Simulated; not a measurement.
Question: Pu42+, configuration [Kr] 4d10 4f6 (the NIST ground configuration). Calculated with a radial shooting solver on a logarithmic mesh with Libxc functionals: scalar-relativistic Kohn-Sham, PBE, spin-unpolarised, spherical densities, point nucleus. Some entries of the table are withheld. Estimate them.

| orbital | occ. | eigenvalue (hartree) | <1/r> (bohr^-1) | <r> (bohr) |
|---|---|---|---|---|
| 1s | 2 | -4561.967 | 128.1 | 0.01320 |
| 2s | 2 | -911.1669 | 30.18 | 0.05541 |
| 2p | 6 | -761.5697 | 24.83 | 0.05198 |
| 3s | 2 | -277.7569 | 11.14 | 0.1425 |
| 3p | 6 | -236.3533 | 9.650 | 0.1471 |
| 3d | 10 | -202.1216 | 8.926 | 0.1338 |
| 4s | 2 | (1) | 5.073 | 0.2978 |
| 4p | 6 | -98.78611 | 4.494 | 0.3171 |
| 4d | 10 | (2) | 4.133 | 0.3206 |
| 4f | 6 | -72.36177 | 3.859 | 0.3002 |

Answer: 
(1) 4s eigenvalue (hartree): -113.0472
(2) 4d eigenvalue (hartree): -85.41962

The run behind this took 0.16 s on one thread (processor not recorded).
